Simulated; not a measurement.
The astatine anion At-, [Rn], held by a Watson sphere: a shell of charge +1 at radius R that stands for the Madelung well of a crystal (potential energy -1/R inside, -1/r outside, in hartree with lengths in bohr). Method: scalar-relativistic Kohn-Sham, PBEsol, spin-polarised, spherical densities, finite nucleus; Fermi nuclear charge, rms radius of each element as measured or else 0.836 A^(1/3) + 0.57 fm; computed with a radial shooting solver on a logarithmic mesh with Libxc functionals. Response by self-consistent Sternheimer equations with the Hartree and adiabatic LDA kernel, the relativistic mass of each level held fixed and spin-orbit coupling left out. The sphere does not respond.

| R (bohr) | e(5d) (eV) | e(6s) (eV) | e(6p) (eV) | <r> 6p (bohr) | sum of <r^2> (bohr^2) | X-ray form factor at sin(theta)/lambda = 0.2 1/angstrom | alpha (bohr^3) |
|---|---|---|---|---|---|---|---|
| 2.99 | -38.798 | -19.187 | -6.941 | 2.674 | 86.10 | 71.503 | 47.26 |
| 3.75 | -38.163 | -18.362 | -6.233 | 2.750 | 89.33 | 71.474 | 56.77 |
| 3.96 | -37.995 | -18.159 | -6.037 | 2.766 | 90.06 | 71.472 | 59.43 |
| 4.1 | -37.885 | -18.028 | -5.909 | 2.775 | 90.50 | 71.472 | 61.18 |
| 4.63 | -37.475 | -17.566 | -5.443 | 2.805 | 91.92 | 71.474 | 67.50 |
| 5.21 | -37.053 | -17.113 | -4.980 | 2.827 | 93.07 | 71.477 | 73.71 |
| 6.18 | -36.432 | -16.468 | -4.322 | 2.848 | 94.30 | 71.480 | 82.10 |

Estimate the row for R = 3.79 bohr.

Answer. e(5d) (eV) -38.131; e(6s) (eV) -18.323; e(6p) (eV) -6.195; <r> 6p (bohr) 2.753; sum of <r^2> (bohr^2) 89.48; X-ray form factor at sin(theta)/lambda = 0.2 1/angstrom 71.474; alpha (bohr^3) 57.28.

Timing: 8 timed runs behind this took 0.44 to 0.47 s of wall time each (median 0.45 s), on one thread (processor not recorded).
